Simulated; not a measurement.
The same substitution along the group F, Cl, Br, I.

Gas-phase electronic energies from the program, PBE0-D4/def2-TZVP geometries. CCSD(T)/CBS is the MP2 limit (def2-TZVPP, def2-QZVPP) plus CCSD(T) − MP2 in def2-TZVPP, frozen cores. Double bonds are as drawn, so ΔE can hold a change between cis and trans. DFT in def2-TZVPP. def2 core potentials past Kr. For Br, I, Se outer-core shells are correlated without core-valence functions, which leaves a few kJ/mol of doubt a bond. Scalar relativity is left out up to krypton. One conformer a species, not always the lowest.

```csv
reaction,CCSD(T)/CBS(def2) (kJ/mol)
`CC(C)F` + `C[Se]C=N` → `C/N=C\[Se]C` + `CCF`,27
`CC(C)Cl` + `C[Se]C=N` → `C/N=C\[Se]C` + `CCCl`,21
`CC(C)Br` + `C[Se]C=N` → `C/N=C\[Se]C` + `CCBr`,?
`CC(C)I` + `C[Se]C=N` → `C/N=C\[Se]C` + `CCI`,18
```

Question: Fill in the missing values. (Best estimate.)

Answer: the program gave: `CC(C)Br` + `C[Se]C=N` → `C/N=C\[Se]C` + `CCBr`: +20.5 kJ/mol.

Largest T1 diagnostic: 0.012, for `C/N=C\[Se]C`.

Wall times of runs on species here: PBE0-D4/def2-TZVP vibrational analysis (9 runs), 30 s to 3.4 min each. They ran on 2 to 4 threads of Arm Neoverse V1 or Arm Neoverse V2 (where recorded). Some shared hosts; development build.
